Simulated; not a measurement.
The curium ion Cm4+, 92 electrons, occupied as [Rn] 5f6. All-electron calculation, scalar-relativistic Kohn-Sham, SCAN, spin-polarised, spherical densities, finite nucleus; open shells are filled with parallel spins first (spin-orbit coupling, left out, can overturn this in heavy ions); meta-GGA in the generalised Kohn-Sham scheme; Fermi nuclear charge, rms radius 5.8153 fm. Program: a radial shooting solver on a logarithmic mesh with Libxc functionals.

Radial electron density D(r) = 4 pi r^2 rho(r):

```
   r/bohr * D(r) (the largest magnitude, 191, reaches the edge; | marks zero)
  0.00125 |         *
 0.001455 |            *
 0.001681 |              *
 0.001941 |                *
 0.002241 |                   *
 0.002589 |                      *
 0.003014 |                         *
  0.00348 |                            *
 0.004019 |                               *
 0.004642 |                                  *
 0.005404 |                                     *
 0.006241 |                                      *
 0.007208 |                                       *
 0.008324 |                                        *
 0.009613 |                                       *
  0.01119 |                                     *
  0.01292 |                                    *
  0.01493 |                                   *
  0.01724 |                                   *
  0.02007 |                                    *
  0.02318 |                                        *
  0.02677 |                                             *
  0.03091 |                                                  *
   0.0357 |                                                     *
  0.04156 |                                                      *
    0.048 |                                                   *
  0.05543 |                                               *
  0.06402 |                                           *
  0.07452 |                                           *
  0.08607 |                                              *
   0.0994 |                                                   *
   0.1148 |                                                    *
   0.1326 |                                                *
   0.1543 |                                        *
   0.1782 |                                  *
   0.2058 |                                 *
   0.2377 |                                    *
   0.2768 |                                      *
   0.3196 |                                   *
   0.3691 |                          *
   0.4263 |                  *
   0.4923 |             *
   0.5731 |            *
   0.6619 |            *
   0.7644 |          *
   0.8828 |       *
    1.028 |     *
    1.187 |    *
    1.371 |   *
    1.583 |  *
    1.828 | *
    2.128 |*
    2.458 *
    2.839 *
    3.278 *
    3.817 *
    4.408 *
     5.09 *
```

D(r) has 4 maxima, at r = 0.00787, 0.0396, 0.112, 0.272 bohr, and minima at 0.0162, 0.0705, 0.196 bohr, inside which lie 1.83, 10.82, 30.22 electrons.

Run time: the run behind this took 0.37 s of wall time on one thread (processor not recorded).
